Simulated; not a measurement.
Species: Zn3+. Configuration: [Ar] 3d9 (the NIST ground configuration).

Method: scalar-relativistic Kohn-Sham, r2SCAN, spin-polarised, spherical densities, finite nucleus; open shells are filled with parallel spins first; meta-GGA in the generalised Kohn-Sham scheme; Fermi nuclear charge, rms radius 3.9283 fm; computed with a radial shooting solver on a logarithmic mesh with Libxc functionals.

Energy parts (eV):
| part | energy |
|---|---|
| total | -48811.431 |
| kinetic | 49592.541 |
| electron-nucleus | -116505.254 |
| Hartree | 20024.824 |
| exchange-correlation | -1923.542 |

Orbitals (lengths in bohr, moments of r in powers of bohr; r(90%) holds 90 % of the orbital's charge):
orbital	occ.	eigenvalue (eV)	<r^4>	<1/r>	<r>	r(90%)
1s down	1	-9596.887	0.00002991	30.22	0.05032	0.0899
1s up	1	-9596.883	0.00002991	30.22	0.05032	0.0899
2s up	1	-1212.308	0.006312	6.602	0.2259	0.350
2s down	1	-1211.416	0.006298	6.605	0.2258	0.349
2p up	3	-1054.583	0.004699	6.461	0.1983	0.324
2p down	3	-1053.913	0.004686	6.464	0.1982	0.324
3s up	1	-176.1629	0.4493	2.100	0.6766	1.01
3s down	1	-174.5513	0.4523	2.096	0.6775	1.01
3p up	3	-128.5061	0.5936	1.949	0.7055	1.08
3p down	3	-126.9041	0.6002	1.944	0.7070	1.09
3d up	5	-51.7516	1.648	1.606	0.8128	1.38
3d down	4	-50.2027	1.742	1.596	0.8208	1.39

The highest occupied level is 3d down at -50.203 eV. Spin moment in Bohr magnetons: 1. Summed over all electrons, <r^2> = 12.63 bohr^2, which gives a Langevin (diamagnetic) susceptibility term of -10 x 10^-6 cm^3/mol.

Cost: the run behind this needed 0.19 s of wall time on one thread (processor not recorded).
